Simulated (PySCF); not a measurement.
C₄H₉ (SMILES [CH2]CCC), doublet, geometry from GFN2-xTB. Base run: BLYP/STO-3G in PySCF.

Input for PySCF:
```python
from pyscf import gto, scf, dft

mol = gto.Mole()
mol.atom = '''
    C     0.637305    1.870053   -0.013944
    C     0.720085    0.402568   -0.007129
    C    -0.680967   -0.259710    0.006131
    C    -0.578777   -1.778271    0.013066
    H    -1.570814   -2.224755    0.022342
    H     0.521816    2.413063    0.904085
    H     0.508790    2.403784   -0.935675
    H    -0.039361   -2.121966    0.893137
    H    -0.051852   -2.130863   -0.871042
    H     1.245726    0.047094   -0.897555
    H     1.258307    0.056056    0.879305
    H    -1.235493    0.070423   -0.874191
    H    -1.222996    0.079324    0.890842
'''
mol.basis = 'sto-3g'
mol.charge = 0
mol.spin = 1
mol.verbose = 4
mol.symmetry = True
mol.build()

mf = dft.UKS(mol)
mf.xc = 'blyp'
mf.kernel()
mf.analyze()
```

The base run was repeated with changes; each row names its change, and settings that it needs were set with it.

```json
[
 {"change": "base", "ΔE vs base (mEh)": "0.000", "point group used": "Cs", "SCF cycles": "9"},
 {"change": "irrep_nelec = A':(14, 12) A\":(3, 4)", "ΔE vs base (mEh)": "590.9", "point group used": "Cs", "SCF cycles": "14"},
 {"change": "irrep_nelec = A':(12, 12) A\":(5, 4)", "ΔE vs base (mEh)": "441.8", "point group used": "Cs", "SCF cycles": "12"},
 {"change": "symmetry = off", "ΔE vs base (mEh)": "0.000", "point group used": "C1", "SCF cycles": "9"}
]
```

Open shells are given as the SCF converged; they aren't shown to be the lowest states, and a large step between rows can be another state.
